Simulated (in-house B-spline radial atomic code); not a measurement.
Orbital energies and mean radii along the 93-electron series, configuration [Rn] 5f7. The effective charge is n√(-2ε), a non-relativistic measure. Computed with a radial B-spline atomic code at the basis-set limit: non-relativistic Hartree-Fock, average of the configuration, point nuclei.

For ions that NIST doesn't list, the configuration is carried over from the isoelectronic series.

This level leaves out relativity, spin-orbit splitting included, which matters for heavy ions.

| ion | Z | energy of 4f (Eh) | mean radius of 4f (bohr) | energy of 6s (Eh) | mean radius of 6s (bohr) | energy of 4d (Eh) | mean radius of 4d (bohr) | effective charge of 4f |
| --- | --- | --- | --- | --- | --- | --- | --- | --- |
| Cn19+ | 112 | -57.892 | 0.24851 | -16.348 | 0.99733 | -76.23 | 0.26996 | 43.041 |
| Fl21+ | 114 | ? | ? | ? | ? | ? | ? | ? |
| Mc22+ | 115 | -66.768 | 0.23839 | -19.826 | 0.9373 | -85.934 | 0.26009 | 46.223 |
| Lv23+ | 116 | -69.859 | 0.2352 | -21.045 | 0.91906 | -89.302 | 0.25695 | 47.281 |
| Ts24+ | 117 | ? | ? | ? | ? | ? | ? | ? |
| Og25+ | 118 | -76.241 | 0.22908 | -23.573 | 0.88486 | -96.236 | 0.2509 | 49.393 |

Q: Fill in the row of Fl21+.

A: energy of 4f (Eh): -63.742; mean radius of 4f (bohr): 0.24167; energy of 6s (Eh): -18.636; mean radius of 6s (bohr): 0.95638; energy of 4d (Eh): -82.633; mean radius of 4d (bohr): 0.2633; effective charge of 4f: 45.164.

Q: Fill in the row of Ts24+.

A: energy of 4f (Eh): -73.017; mean radius of 4f (bohr): 0.2321; energy of 6s (Eh): -22.294; mean radius of 6s (bohr): 0.90159; energy of 4d (Eh): -92.736; mean radius of 4d (bohr): 0.25389; effective charge of 4f: 48.338.

Q: How does the screening of 4f change?

A: Z less the effective charge goes from 68.96 at Z = 112 to 68.61 at Z = 118.

Timing: 6 timed runs behind this needed 0.08 to 0.15 s of wall time each (median 0.13 s), on one thread (processor not recorded).
